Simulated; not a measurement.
The numbers below are computed, except where a source is named.
The radon ion Rn+ inside a hard spherical wall (all orbitals vanish at R), configuration held at [Hg] 6p5 and not refilled when levels cross. Level of theory: scalar-relativistic Kohn-Sham, LDA (Slater exchange, VWN5 correlation), spin-polarised, spherical densities, finite nucleus; open shells are filled with parallel spins first (spin-orbit coupling, left out, can overturn this in heavy ions); Fermi nuclear charge, rms radius 5.6915 fm (a radial shooting solver on a logarithmic mesh with Libxc functionals). Eigenvalues in eV for spin up, with the zero of energy where the potential of the charges vanishes at infinity; a dash marks a level that is unbound or too diffuse for the functional's potential to be trusted. A positive occupied level is held by the wall or, in an anion where self-interaction has pushed it up, behind a barrier. The pressure on the wall is -dE/dV.

| R (bohr) | E (hartree) | kinetic (hartree) | e(5p) | e(5d) | e(6s) | e(6p) | e(7s, empty) | e(6d, empty) | pressure (GPa) |
|---|---|---|---|---|---|---|---|---|---|
| free | -23534.7894 | 26959.510 | -137.33 | -55.850 | -31.298 | -16.412 | -5.824 | -4.091 | 0 |
| 20 | -23534.7894 | 26959.510 | -137.33 | -55.850 | -31.298 | -16.412 | -5.824 | -4.091 | < 0.0001 |
| 15 | -23534.7894 | 26959.510 | -137.33 | -55.850 | -31.298 | -16.412 | -5.824 | -4.090 | < 0.0001 |
| 12 | -23534.7894 | 26959.510 | -137.33 | -55.850 | -31.298 | -16.412 | -5.816 | -4.081 | < 0.0001 |
| 10 | -23534.7894 | 26959.510 | -137.33 | -55.849 | -31.298 | -16.412 | -5.761 | -4.036 | 0.000190 |
| 6 | -23534.7800 | 26959.605 | -137.02 | -55.544 | -31.044 | -16.153 | -3.098 | -2.534 | 1.13 |
| 4 | -23534.4337 | 26961.782 | -132.68 | -51.395 | -27.593 | -11.896 | 15.077 | 6.939 | 94.2 |
| 3.5 | -23533.8996 | 26964.548 | -128.82 | -47.769 | -24.211 | -7.307 | 31.005 | 15.232 | 316 |
| 3 | -23532.4832 | 26971.137 | -121.86 | -41.304 | -17.083 | 2.536 | 61.664 | 31.467 | 1170 |
| 2.5 | -23528.3630 | 26988.678 | -108.50 | -28.767 | 0.140 | 25.873 | 125.46 | 66.222 | 5180 |
| 2 | -23514.4175 | 27042.835 | -80.003 | 0.142 | 50.109 | 90.137 | 275.27 | 150.60 | 29500 |

Cost: 11 timed runs behind this took 0.26 to 0.33 s of wall time each (median 0.28 s), on one thread (processor not recorded).
